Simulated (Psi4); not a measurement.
The Psi4 input:
```
memory 2 GB

molecule {
1 1
  Se   -0.05851377    0.13707674    0.36084699
  F    -1.11551873   -0.92793009   -0.36031193
  F     0.03509549    1.14471031   -0.96107626
  F     1.30147527   -0.73462567   -0.04181155
}

set basis cc-pvdz

energy('m06-2x')
print_variables()
```

Estimate the nuclear repulsion energy that M06-2X/cc-pVDZ (Psi4) returns for this input.

344.3785 Eh

What total energy does M06-2X/cc-pVDZ give?

-2700.2331 Eh

What number of basis functions does M06-2X/cc-pVDZ give?

69
